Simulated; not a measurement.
Values are calculated unless marked as measured or tabulated.
Zn+, configuration [Ar] 3d10 4s1 (the NIST ground configuration).

Level of theory: scalar-relativistic Kohn-Sham, SCAN, spin-polarised, spherical densities, finite nucleus; open shells are filled with parallel spins first; meta-GGA in the generalised Kohn-Sham scheme; Fermi nuclear charge, rms radius 3.9283 fm (a radial shooting solver on a logarithmic mesh with Libxc functionals).

Energy parts (hartree):
part                       energy
total                 -1796.11972
kinetic                1824.77234
electron-nucleus      -4318.22040
Hartree                 769.10833
exchange-correlation    -71.77999

Orbitals (lengths in bohr, moments of r in powers of bohr; <r^-3> diverges for s and p1/2; r(max) is where P^2 peaks):
orbital  occ.  eigenvalue (hartree)      <r>  <r^-3>     <r^2>   r(max)
1s up       1             -351.4783  0.05032       -  0.003407  0.03292
1s down     1             -351.4761  0.05032       -  0.003407  0.03292
2s down     1             -43.34473   0.2258       -   0.06019   0.1890
2s up       1             -43.34237   0.2258       -   0.06019   0.1890
2p down     3             -37.54237   0.1982   795.3   0.04819   0.1522
2p up       3             -37.54158   0.1982   795.4   0.04818   0.1522
3s down     1              -5.26991   0.6803       -    0.5344   0.5883
3s up       1              -5.26777   0.6805       -    0.5350   0.5882
3p down     3              -3.52027   0.7125   102.3    0.5991   0.5932
3p up       3              -3.51912   0.7137   102.2    0.6020   0.5931
3d up       5              -0.73872   0.9041   9.405     1.097   0.5698
3d down     5              -0.72993   0.8831   9.616     1.034   0.5687
4s up       1              -0.54936    2.365       -     6.415    1.969

The highest occupied level is 4s up at -14.949 eV. Summed over all electrons, <r^2> = 22.16 bohr^2, which gives a Langevin (diamagnetic) susceptibility term of -17.6 x 10^-6 cm^3/mol. The electron density at the nucleus is 2.531e+04 e/bohr^3 (large components only). Spin moment in Bohr magnetons: 1. The spin density at the nucleus is 11.93 e/bohr^3 (1s 0.12, 2s 0.19, 3s 0.06, 4s 11.56).

Empty levels of this run are not shown, since the potential may be unsettled where no density lies.

Timing: the calculation behind this took 1.6 s of wall time on one thread (processor not recorded).
